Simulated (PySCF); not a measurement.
## ²⁹Si chemical shifts

Theoretical values (PySCF): shielding tensors at PBE0/pcSseg-1 (GIAO), geometry from GFN2-xTB. Non-relativistic Hamiltonian, one computed conformer, gas phase, one averaged value for each set of equivalent atoms.

Shieldings were converted by a linear fit to measured shifts: ²⁹Si (scatter 8.9 ppm rms, 25.8 ppm with the 6 outliers that the fit left out vs TMS, solution or neat liquid). A few per cent of atoms miss by over 2 rms, more outside the fitted compound classes.

Question: Give the ²⁹Si shifts of `FC(F)[SiH2][C@@H]([SiH3])[SiH2]P`, `C=C[SiH2]C(=O)O`, `CCCN(CC)N[SiH3]`, `CS/C=N/[SiH3]`, `[SiH3]CC1=CCCC=C1`.

Answer: 
```json
{"compound": "[F:1][CH:2]([F:3])[SiH2:4][C@@H:5]([SiH3:6])[SiH2:7][PH2:8]", "environment": "Si4: silicon bonded to 2 C, 2 H", "δ (ppm)": "-44.1"}
{"compound": "[F:1][CH:2]([F:3])[SiH2:4][C@@H:5]([SiH3:6])[SiH2:7][PH2:8]", "environment": "Si7: silicon bonded to C, P, 2 H", "δ (ppm)": "-45.3"}
{"compound": "[F:1][CH:2]([F:3])[SiH2:4][C@@H:5]([SiH3:6])[SiH2:7][PH2:8]", "environment": "Si6: silicon bonded to C, 3 H", "δ (ppm)": "-62.9"}
{"compound": "C=C[SiH2]C(=O)O", "environment": "silicon bonded to 2 C, 2 H", "δ (ppm)": "-65.3"}
{"compound": "CCCN(CC)N[SiH3]", "environment": "silicon bonded to N, 3 H", "δ (ppm)": "-53.1"}
{"compound": "CS/C=N/[SiH3]", "environment": "silicon bonded to N, 3 H", "δ (ppm)": "-62.2"}
{"compound": "[SiH3]CC1=CCCC=C1", "environment": "silicon bonded to C, 3 H", "δ (ppm)": "-62.7"}
```

Question: Order these by ²⁹Si shift, lowest first.
A. Cl[SiH](Cl)Cl
B. CCCC1=C[SiH2]C=C1
C. CCN(N[SiH3])C(C)C
D. C=C[SiH2]C(=O)O
E. CCC[SiH]1C=CC=C1

Answer: D (-65.3 ppm, silicon bonded to 2 C, 2 H), C (-55.7 ppm, silicon bonded to N, 3 H), B (-42.4 ppm, silicon bonded to 2 C, 2 H, in a 5-membered ring), E (-21.0 ppm, silicon bonded to 3 C, H, in a 5-membered ring), A (0.2 ppm, silicon bonded to 3 Cl, H).

Run times: 10 timed runs behind this (PBE0/pcSseg-1 NMR shielding; inputs of 5 to 24 atoms) took 4.6 s to 2.9 min of wall time each (median 32 s), on one thread of various AMD EPYC, Arm Neoverse and Intel Xeon processors (where recorded). Some hosts were shared, so the times are rough.
